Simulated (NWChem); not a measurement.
|  | SMILES | formula | geometry optimised at |
|---|---|---|---|
| A | [F][Ba][F] | BaF2 | PBE-D3(BJ)/def2-SVP |
| B | Cl[Te]Cl | TeCl2 | PBE0/def2-SVP |
| C | BrC=C | C2H3Br | B3LYP/6-31G* (spherical d) |
| D | [GaH2][SeH] | GaH3Se | PBE0/def2-SVP |

Problem. Rank by static isotropic polarisability, lowest first, as NWChem gives it at B3LYP/def2-SVPD; def2 core potentials past Kr.

Solution. A (33.2 bohr³), C (48.6 bohr³), D (63.0 bohr³), B (70.4 bohr³)
